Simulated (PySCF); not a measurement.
This PySCF input asks for the NMR shieldings of SMILES CB(C)[N]([SiH3])[GeH3], C₂H₁₂BGeNSi; the geometry comes from GFN2-xTB.

```python
import basis_set_exchange as bse
import numpy as np
from pyscf import gto, dft
from pyscf.prop import nmr

atoms = """
C    -1.411448   -1.463793   -0.396998
B    -0.784784   -0.043264   -0.069379
C    -1.753930    1.202351    0.099149
N     0.616823    0.099090    0.069059
Si    1.392172    1.664188    0.237026
Ge    1.718602   -1.389419    0.060135
H    -2.360213   -1.394112   -0.925176
H    -0.741877   -2.088553   -0.992632
H    -1.608119   -2.002791    0.531054
H    -2.754056    0.905821    0.409553
H    -1.386490    1.936975    0.812350
H    -1.863127    1.717797   -0.854879
H     2.823898    1.480954   -0.022929
H     0.832768    2.575581   -0.761658
H     1.193313    2.154819    1.605876
H     3.048450   -0.985022    0.620719
H     1.906459   -1.894606   -1.343861
H     1.122800   -2.469698    0.910934
"""
names = dict.fromkeys(["C", "B", "N", "Si", "Ge", "H"], "pcSseg-1")
basis = {el: gto.basis.parse(bse.get_basis(n, elements=[el], fmt="nwchem")) for el, n in names.items()}
mol = gto.M(atom=atoms, basis=basis, charge=0, verbose=0)
mf = dft.RKS(mol, xc="PBE0")
mf.grids.level = 2
mf.grids.alignment = dft.numint.BLKSIZE   # the property module wants whole blocks of grid points
mf.conv_tol = 1e-9
mf.kernel()

calc = nmr.RKS(mf)   # GIAO
C = mf.mo_coeff
Co = C[:, mf.mo_occ > 0]
resp = mf.gen_response(singlet=True, hermi=2)
def vind(x):   # induced exchange potential for any number of trial vectors
    d = np.einsum("pi,xij,qj->xpq", C, 2 * x.reshape(-1, C.shape[1], Co.shape[1]), Co, optimize=True)
    return np.einsum("xpq,pi,qj->xij", resp(d - d.transpose(0, 2, 1)), C, Co, optimize=True).ravel()
mo1, _ = nmr.rhf.solve_mo1(calc, with_cphf=vind)
sigma = calc.kernel(mo1)
for i, s in enumerate(sigma):   # ppm
    w = np.linalg.eigvalsh((s + s.T) / 2)
    print("%2d %-2s iso %8.1f  s11 %8.1f  s22 %8.1f  s33 %8.1f" % (i, mol.atom_pure_symbol(i), w.mean(), *w))
```

**Question.** Give the expected output.

**Answer.** 
```
 0 C  iso    175.1  s11    167.8  s22    170.0  s33    187.5
 1 B  iso     45.8  s11      6.4  s22     23.8  s33    107.3
 2 C  iso    177.9  s11    168.9  s22    174.5  s33    190.2
 3 N  iso    185.8  s11     88.5  s22    212.6  s33    256.4
 4 Si iso    397.7  s11    351.2  s22    381.4  s33    460.4
 5 Ge iso   1471.7  s11   1364.7  s22   1403.2  s33   1647.3
 6 H  iso     30.9  s11     26.5  s22     29.6  s33     36.7
 7 H  iso     31.3  s11     25.8  s22     32.9  s33     35.3
 8 H  iso     31.1  s11     27.0  s22     29.8  s33     36.4
 9 H  iso     30.9  s11     26.6  s22     29.8  s33     36.4
10 H  iso     31.2  s11     26.3  s22     31.2  s33     36.3
11 H  iso     31.1  s11     27.4  s22     29.2  s33     36.7
12 H  iso     27.0  s11     22.8  s22     26.9  s33     31.3
13 H  iso     26.9  s11     23.0  s22     25.8  s33     31.9
14 H  iso     26.8  s11     23.4  s22     24.4  s33     32.5
15 H  iso     27.3  s11     20.3  s22     23.6  s33     38.0
16 H  iso     27.0  s11     20.4  s22     22.3  s33     38.2
17 H  iso     27.1  s11     19.9  s22     23.6  s33     37.7
```

These numbers come from an equivalent density-fitted implementation of the same equations, which agrees with the script to about 0.01 ppm for H and up to a few tenths of a ppm for heavy atoms, so last digits may differ.

Relativistic effects, spin–orbit coupling among them, are left out; they matter for Ge and for the light atoms bonded to it.

Size and cost of the density-fitted run: 193 basis functions, 36 s wall time on 1 thread of an Arm Neoverse V1, shared host; peak memory 0.79 GiB.
